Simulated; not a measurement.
The numbers below are computed, except where a source is named.
Species: the europium ion Eu3+. Configuration: [Xe] 4f6.

Level of theory: scalar-relativistic Kohn-Sham, PBE, spin-polarised, spherical densities, point nucleus; open shells are filled with parallel spins first (spin-orbit coupling, left out, can overturn this in heavy ions) (a radial shooting solver on a logarithmic mesh with Libxc functionals).

Energy parts (eV):
| part | energy |
|---|---|
| total | -295047.21 |
| kinetic | 316127.04 |
| electron-nucleus | -717355.72 |
| Hartree | 112748.00 |
| exchange-correlation | -6566.53 |

Orbitals (lengths in bohr, moments of r in powers of bohr; r(max) is where P^2 peaks):
orbital  occ.  eigenvalue (eV)      <r^2>      <r^4>   r(max)
1s down     1        -48401.93  0.0006791  1.225e-06  0.01420
1s up       1        -48401.93  0.0006791  1.225e-06  0.01420
2s up       1        -7974.089    0.01068  0.0001961  0.08055
2s down     1        -7974.054    0.01068  0.0001960  0.08055
2p up       3        -7107.439   0.008592  0.0001460  0.06513
2p down     3        -7107.416   0.008591  0.0001460  0.06513
3s up       1        -1780.495    0.07120   0.007653   0.2289
3s down     1        -1778.340    0.07109   0.007627   0.2288
3p up       3        -1510.837    0.07136   0.008019   0.2245
3p down     3        -1508.693    0.07122   0.007986   0.2244
3d up       5        -1150.260    0.06011   0.006442   0.1839
3d down     5        -1148.615    0.05994   0.006403   0.1838
4s up       1        -380.7278     0.3608     0.1891   0.5272
4s down     1        -375.5340     0.3607     0.1891   0.5270
4p up       3        -291.9159     0.4072     0.2477   0.5502
4p down     3        -286.7455     0.4073     0.2481   0.5499
4d up       5        -168.1873     0.4919     0.3929   0.5726
4d down     5        -163.0575     0.4936     0.3975   0.5722
5s up       1         -73.9477      2.020      5.960    1.215
5s down     1         -71.2295      2.082      6.349    1.228
5p up       3         -51.7333      2.690      10.89    1.367
5p down     3         -49.7150      2.795      11.79    1.388
4f up       6         -34.7671     0.9619      2.314   0.5849
4f down     0         -30.1906      1.067      3.041   0.5873
5d up       0         -24.9606      5.348      46.12    1.806
5d down     0         -24.0238      5.652      51.50    1.853
6s up       0         -22.4259      10.84      164.8    2.907
6s down     0         -21.9453      11.16      174.7    2.953

The highest occupied level is 4f up at -34.767 eV. Summed over all electrons, <r^2> = 35.66 bohr^2, which gives a Langevin (diamagnetic) susceptibility term of -28.2 x 10^-6 cm^3/mol. Spin moment in Bohr magnetons: 6. The density falls to 0.001 e/bohr^3 at r = 3.28 bohr.

Timing: the calculation behind this took 0.63 s (wall time) on one thread (processor not recorded).
